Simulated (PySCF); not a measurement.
# Basis-set dependence of excited states

Species: C₄H₉B.
Cartesian coordinates in Å at the PBE0-D3(BJ)/def2-SVP level; atoms count from 1:
```
atom  x, y, z in Å
C1    -1.5641    1.2604    0.3763
C2    -0.6510    0.2684    0.3620
C3    -1.0458   -1.1584    0.6250
B4     0.8244    0.6605    0.0493
C5     2.0158   -0.3510   -0.0066
H6    -2.6280    1.0793    0.5772
H7    -1.2689    2.2961    0.1833
H8    -0.8241   -1.7965   -0.2467
H9    -2.1167   -1.2626    0.8564
H10   -0.4728   -1.5812    1.4665
H11    1.0556    1.8406   -0.1299
H12    2.6911   -0.1437   -0.8529
H13    1.7399   -1.4157   -0.0123
H14    2.6308   -0.1701    0.8969
```

TDDFT with PBE0 (PySCF), vertical singlets, core orbitals frozen in the response, spherical d and f functions. Geometry: PBE0-D3(BJ)/def2-SVP, one conformer, isolated molecule.

Task: Compare 6-31G*, 6-31+G*, def2-SVP, def2-SVPD, aug-cc-pVDZ, def2-TZVP and def2-TZVPD for this molecule.

Result: 

```csv
basis,functions,diffuse,S1 (eV),S2 (eV),S3 (eV),S4 (eV),S5 (eV),LUMO (eV),α (au)
6-31G*,88,no,5.43,5.71,5.83,7.29,8.10,-1.17,55.3
6-31+G*,108,yes,5.37,5.64,5.69,6.86,7.20,-1.46,62.7
def2-SVP,115,no,5.36,5.64,5.76,7.18,7.94,-1.40,58.1
def2-SVPD,172,yes,5.32,5.61,5.67,7.13,7.23,-1.52,66.5
aug-cc-pVDZ,196,yes,5.30,5.58,5.62,6.69,7.10,-1.52,68.1
def2-TZVP,209,no,5.32,5.61,5.66,7.13,7.66,-1.50,65.1
def2-TZVPD,266,yes,5.31,5.60,5.64,6.89,7.11,-1.52,67.8
```

States are compared by their number. Against the largest diffuse basis here (def2-TZVPD, itself not a converged limit), sets without diffuse functions differ by up to 0.12 eV in S1 and 0.99 eV in S5; the smaller diffuse sets differ by up to 0.06 and 0.12 eV. State by state, the largest deviation of a set without diffuse functions is S1 0.12, S2 0.11, S3 0.19, S4 0.41, S5 0.99 eV. The same number needn't mean the same state in each row. Against def2-TZVPD the polarisability deviates by -18% in 6-31G*, -8% in 6-31+G*, -14% in def2-SVP, -2% in def2-SVPD, 0% in aug-cc-pVDZ, -4% in def2-TZVP. A single + in a Pople set puts diffuse functions on heavy atoms only.

Wall times with 14 atoms in the input: TDDFT PBE0/6-31G*, 8.3 s; TDDFT PBE0/6-31+G*, 11 s; TDDFT PBE0/def2-SVP, 11 s; TDDFT PBE0/aug-cc-pVDZ, 23 s; TDDFT PBE0/def2-TZVP, 28 s; TDDFT PBE0/def2-TZVPD, 39 s; TDDFT PBE0/def2-SVPD, 1.8 min. They ran on one thread of Arm Neoverse V1 or Arm Neoverse V2. Each time covers all that its run computed. The hosts were shared with other jobs.
